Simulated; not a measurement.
The multiplicity was assumed; other spin states weren't computed. The geometry has D9h symmetry (within 0.05 Å) and had no frequency check at the DFT level, so a distortion to lower symmetry isn't ruled out.

Cartesian coordinates (Å):
```xyz
18

B      3.6331    -0.0050    -0.0033
N      3.6071     1.3072    -0.0056
B      2.7865     2.3315    -0.0059
N      1.9230     3.3198    -0.0061
B      0.6360     3.5769    -0.0039
N     -0.6607     3.7789    -0.0015
B     -1.8119     3.1487    -0.0011
N     -2.9352     2.4700    -0.0007
B     -3.4121     1.2472     0.0015
N     -3.8364     0.0053     0.0036
B     -3.4158    -1.2379     0.0053
N     -2.9426    -2.4620     0.0069
B     -1.8211    -3.1438     0.0052
N     -0.6716    -3.7772     0.0034
B      0.6257    -3.5786     0.0022
N      1.9133    -3.3248     0.0009
B      2.7796    -2.3390    -0.0001
N      3.6031    -1.3170    -0.0010
```
Charge 0, spin multiplicity 1.

The numbers are results of frozen-core CCSD(T)/def2-SVP // CAM-B3LYP-D3(BJ)/def2-SVP, not measurements.

* **HF energy**: -712.31427 Ha
* **MP2 correlation energy**: -1.98033 Ha

Problem. Estimate the CCSD correlation energy, the (T) correction, the total energy and the T1 diagnostic.

Solution. 
```json
{
  "CCSD correlation energy": "-2.02114 Ha",
  "(T) correction": "-0.09059 Ha",
  "CCSD(T) total energy": "-714.42600 Ha",
  "T1 diagnostic": "0.018"
}
```
